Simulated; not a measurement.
The radium ion Ra52+, 36 electrons, occupied as [Kr]. All-electron calculation, scalar-relativistic Kohn-Sham, SCAN, spin-polarised, spherical densities, finite nucleus; meta-GGA in the generalised Kohn-Sham scheme; Fermi nuclear charge, rms radius 5.7211 fm. Program: a radial shooting solver on a logarithmic mesh with Libxc functionals. Some entries of the table are withheld. Estimate them.

| orbital | occ. | eigenvalue (hartree) | <1/r> (bohr^-1) | <r> (bohr) |
|---|---|---|---|---|
| 1s | 2 | (1) | 113.5 | (2) |
| 2s | 2 | -807.6545 | 26.77 | 0.06112 |
| 2p | 6 | -696.8057 | (3) | 0.05632 |
| 3s | 2 | -273.7607 | 10.05 | 0.1556 |
| 3p | 6 | -242.2093 | 8.944 | (4) |
| 3d | 10 | -213.8679 | 8.328 | 0.1430 |
| 4s | 2 | -129.1872 | 4.842 | 0.3120 |
| 4p | 6 | -117.4531 | 4.425 | 0.3242 |

Answer. 
(1) 1s eigenvalue (hartree): -3933.277
(2) 1s <r> (bohr): 0.01456
(3) 2p <1/r> (bohr^-1): 22.85
(4) 3p <r> (bohr): 0.1581

The calculation behind this needed 0.15 s of wall time on one thread (processor not recorded).
